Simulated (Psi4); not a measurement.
F$_{6}$Nb (SMILES [F][Nb-]([F])([F])([F])([F])[F]), charge -1, singlet, at a GFN2-xTB geometry (such geometries of metal compounds can be far from the true shape) (all electrons, no relativity) (a gas-phase anion).

Here is a job for Psi4.
```
memory 2 GB

molecule mol {
-1 1
Nb    0.000000    0.000000   -0.000000
F     1.115274   -0.477378   -1.407186
F    -1.115274    0.477378    1.407186
F    -1.171523    0.799872   -1.199849
F    -0.914110   -1.607549   -0.179134
F     0.914110    1.607549    0.179134
F     1.171523   -0.799872    1.199849
}

set {
  basis 3-21g
  reference rks
  scf_type pk
}

energy('blyp')
print_variables()
```

Task: Predict the nuclear repulsion energy from BLYP/3-21G in Psi4.

Result: 860.9593 Eh

Task: Predict the number of basis functions from BLYP/3-21G.

Result: 93

Task: Estimate the total energy that BLYP/3-21G returns for this input.

Result: -4334.2940 Eh
